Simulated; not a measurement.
Reactions of C₃H₅B, SMILES `BC1=CC1`.

Calculated with an electronic-structure code (gas phase, PBE0-D4/def2-TZVP geometries, no zero-point term in ΔE). CCSD(T)/CBS is the MP2 limit (def2-TZVPP, def2-QZVPP) plus CCSD(T) − MP2 in def2-TZVPP, frozen cores. This one scheme is used for every species. Functionals use def2-TZVPP. For Ge outer-core shells are correlated without core-valence functions, which leaves a few kJ/mol of doubt a bond. Scalar relativity is left out up to krypton. Each species was taken in one conformer, which may not be the lowest.

```
                                                                     reaction  CCSD(T)/CBS(def2) (kJ/mol)
`BC1=CC1` + `[SiH3]O[SiH](Cl)O[SiH3]` → `B[SiH](Cl)O[SiH3]` + `[SiH3]OC1=CC1`                         293
                  `BC1=CC1` + `C[CH](C)[GeH3]` → `B[CH](C)[GeH3]` + `CC1=CC1`                          16
                                    `BC1=CC1` + `CCNC` → `BN(C)CC` + `C1=CC1`                           ?
                      `BC1=CC1` + `CCN[SiH2]Cl` → `BN(CC)[SiH2]Cl` + `C1=CC1`                           ?
                                            `BC1=CC1` + H₂S → `BS` + `C1=CC1`                         -38
                              `BC1=CC1` + `C=C(S)Cl` → `BSC(=C)Cl` + `C1=CC1`                         -39
              `BC1=CC1` + `CN([SiH3])[SiH3]` → `BN(C)[SiH3]` + `[SiH3]C1=CC1`                         -59
                          `BC1=CC1` + `C[SiH](F)P` → `BP[SiH](C)F` + `C1=CC1`                           ?
                      `BC1=CC1` + `CCNC(C)(C)C` → `BN(CC)C(C)(C)C` + `C1=CC1`                         -93
```

Problem. Fill in the missing values. (Estimate.)

Solution. The calculation gave: `BC1=CC1` + `CCNC` → `BN(C)CC` + `C1=CC1`: -96.1 kJ/mol; `BC1=CC1` + `CCN[SiH2]Cl` → `BN(CC)[SiH2]Cl` + `C1=CC1`: -77.0 kJ/mol; `BC1=CC1` + `C[SiH](F)P` → `BP[SiH](C)F` + `C1=CC1`: +14.9 kJ/mol.

Largest T1 diagnostic: 0.015, for `BS`.

Wall-clock times of runs on species here (3 to 24 atoms): PBE0-D4/def2-TZVPP single point (23 runs), 0.25 to 10 s each on 2 to 4 threads, plus one NVIDIA H100 GPU for 4 of the runs; PBE0-D4/def2-TZVP vibrational analysis (17 runs), 2.9 s to 17 min each on 2 to 4 threads. They ran on various AMD EPYC, Arm Neoverse and Intel Xeon processors (where recorded). Some hosts and some GPUs were shared with other jobs. The program was a development build.
